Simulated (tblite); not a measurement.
Species: C3H8O3Si3.
Atom-mapped SMILES: `[CH:1]#[C:2][Si@@H:3]1[CH2:4][O:5][Si@@H:6]([O:7][SiH3:8])[O:9]1` (hydrogens: H10 on C1; H11 on Si3; H12, H13 on C4; H14 on Si6; H15, H16, H17 on Si8)

Structure used (GFN2-xTB), in Å, numbered top down from 1:
```xyz
17
C3H8O3Si3 angstrom
C      4.2293    0.8669    0.0957
C      3.1229    0.4016    0.1669
Si     1.4269   -0.3218    0.2862
C      0.6895   -0.5485   -1.4771
O     -0.4966    0.2308   -1.5233
Si    -0.7661    1.2703   -0.3088
O     -2.2483    1.1254    0.2866
Si    -3.2937    0.2009    1.1199
O      0.3708    0.8121    0.7854
H      5.1950    1.2800    0.0289
H      1.2980   -1.4800    1.1617
H      1.3595   -0.1911   -2.2655
H      0.4159   -1.5773   -1.7227
H     -0.5648    2.6598   -0.6465
H     -2.8353    0.1174    2.5067
H     -4.5387    0.9493    0.9724
H     -3.3713   -1.1343    0.5234
```

Calculated harmonic vibrations of the isolated species, GFN2-xTB (tblite), most abundant isotopes, no scaling. This tight-binding method is rough: wavenumbers can miss measured ones by several per cent, in bad cases by 10 to 20. Modes of hydrogen on silicon can be 10 to 20 % off. One conformer, not necessarily the lowest.

Harmonic wavenumbers (cm⁻¹): 26.4, 31.7, 44.9, 66.9, 90.1, 125.7, 158.6, 211.3, 264.0, 274.7, 335.9, 380.8, 463.3, 566.7, 585.8, 598.5, 603.4, 624.9, 634.4, 670.2, 678.2, 685.4, 715.3, 743.3, 755.2, 772.3, 783.2, 802.6, 816.0, 830.2, 927.7, 1081.8, 1106.5, 1171.1, 1254.9, 1470.5, 2210.5, 2232.5, 2255.6, 2283.1, 2301.0, 2434.9, 2909.5, 2942.9, 3354.0.

A = 2565, B = 526.4, C = 502.8 MHz; mass 175.978 u (most abundant isotopes); point group C1, symmetry number 1.

Zero-point energy?

½Σν̃ = 22138 cm⁻¹ = 264.83 kJ/mol.

Entropy at 400 K, 1 bar (ideal gas, RRHO, classical rotation)?

Translation 179.45, rotation 131.44, vibration 239.91: S = 550.8 J/(mol K).

And Cp and H(400 K) − H(0)?

Cp = 236.27 J/(mol K), of which vibrations give 203.02 (their classical limit is 45 R = 374.2); H(400 K) − H(0) = 58.48 kJ/mol without the zero-point energy, 45.18 from vibrations.

Which modes carry the vibrational entropy at 400 K?

26.4 cm⁻¹: 27.89; 31.7 cm⁻¹: 26.37; 44.9 cm⁻¹: 23.48; 66.9 cm⁻¹: 20.18; 90.1 cm⁻¹: 17.72; 125.7 cm⁻¹: 14.98 J/(mol K); the other 39 give 109.28 together.

What must be added to the electronic energy to get the Gibbs energy at 400 K and 1 bar?

ZPE + [H(400 K) − H(0)] − T·S = 264.83 + 58.48 − 220.32 = 102.99 kJ/mol.

Hindered rotation and anharmonicity are outside this model. Other conformers, if any are populated, would add a mixing term that is left out. The structure is chiral; the term R ln 2 for an equal mix with its mirror image is left out.

The GFN2-xTB harmonic vibrations run behind this (17 atoms in its input) needed 1.5 s of wall time on one thread of Arm Neoverse N1. The host was shared, so the time is rough.
